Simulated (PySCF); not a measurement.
## Core levels of SMILES B[O][SnH3], BH₅OSn

Bonds (- single, = double, # triple, : aromatic): B1-O2 1.337 Å, O2-Sn3 2.020 Å. B1 carries H4, H5; Sn3 carries H6, H7, H8.

Level of theory for the core levels: PBE0/pcJ-1 (dyall-v2z on Sn), isolated molecule, finite nuclei, PBE0-D3(BJ)/def2-SVP geometry (PySCF 2.14.0).

Spinor energies are not binding energies: they lack relaxation and carry the functional's self-interaction error, while the splittings of deep shells compare well with spectra.

**Question.** List the spinor energies −ε of Sn3 between 25 eV and 9 keV with their spin–orbit splittings (two-component X2C with spin–orbit coupling (screened-nuclear two-electron part)).

**Answer.** 
```csv
shell,−ε (eV),splitting (eV)
2s,4410.4,
2p1/2,4116.5,230.22
2p3/2,3886.2,
3s,861.9,
3p1/2,742.3,42.51
3p3/2,699.8,
3d3/2,489.1,8.64
3d5/2,480.5,
4s,141.27,
4p1/2,100.98,7.67
4p3/2,93.31,
4d3/2,29.97,1.07
4d5/2,28.90,
```

**Question.** What binding energies does ΔSCF with one localised hole give?

**Answer.** 
```
atom   line  binding energy (eV)  −ε less binding energy (eV)  partner line (eV)
 Sn3  3d5/2               491.32                       -10.85       3d3/2 499.96
```

−ε falls short of the binding energy where the functional's self-interaction lifts the orbital by more than relaxation lowers the ion. The partner line adds the orbital splitting. Absolute values are off by a few eV, shifts between compounds are better.

Timing: the PySCF run behind this (8 atoms in its input) needed 46 s (wall time) on one thread of Arm Neoverse V2, with a peak memory of 0.98 GiB. The host was shared, so the time is rough.
